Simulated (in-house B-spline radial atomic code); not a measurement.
# RPA and G0W0 on CAM-B3LYP: Ts III (Ts2+)

Configuration [Rn] 5f14 6d10 7s2 7p3, highest spin, mean-field start CAM-B3LYP. Computed with a B-spline radial code for spherical atoms: all electrons, scalar-relativistic (spin-free one-electron X2C), finite nucleus, each spin shell either full or empty, empty states to l = 9 with an (l + 1/2)⁻⁴ tail; G0W0 by contour deformation at full frequency.

The configuration is carried over from the isoelectronic series.

Without the two-electron picture change, the correlation of inner shells comes somewhat too large for so heavy an element.

Spin-orbit coupling, left out, splits p levels strongly here.

Command:
```bash
python run_gw.py task.json out
```
Settings (radii: box in bohr, nucleus in fm):
```
Z                        117
electrons                115
configuration            [Rn] 5f14 6d10 7s2 7p3
hamiltonian              x2c
method                   camb3lyp
lmax                     9
rms_radius               6.1289
spin_polarised           True
box_radius               17.55
intervals                68
```

Run time, properties included: 11 s on 1 thread of Intel(R) Xeon(R) 6975P-C, with other jobs on the host.

Energies (hartree):

| term | value |
| --- | --- |
| mean-field total | -53049.58078 |
| Hartree-Fock functional on these orbitals | -53028.54581 |
| direct second order | -12.635 |
| second-order exchange | 3.0231 |
| SOSEX correction | 2.886 |

(1) What is the RPA correlation energy, and what remains with SOSEX?

Quasi-particle levels (eV):

| level | occupied | mean field | Σx - vxc | Σc | QP weight | G0W0 |
| --- | --- | --- | --- | --- | --- | --- |
| 7p up | yes | -24.903 | -1.75 | ? | ? | ? |
| 7s down | yes | -43.12 | -1.23 | -1.62 | 0.942 | -45.97 |
| 6d down | yes | -51.56 | -4.23 | 0.27 | 0.919 | -55.53 |
| 7p down | no | -18.455 | 3.66 | -2.08 | 0.955 | -16.868 |

G0W0 = mean field + (Σx - vxc) + Σc, with Σc (partial-wave tail included) taken at the quasi-particle energy. Only the outer levels were computed. Levels of low weight are left out.

(2) Where does G0W0 put 7p up?

## Answers

(1) RPA gives -11.244 hartree (-2.66 eV per electron); RPA + SOSEX gives -8.3584, and the second-order doubles -9.6123 hartree (no singles). SOSEX takes back 26 % of the RPA value.

(2) At -27.338 eV, with Σc = -0.69 eV and a quasi-particle weight of 0.956.
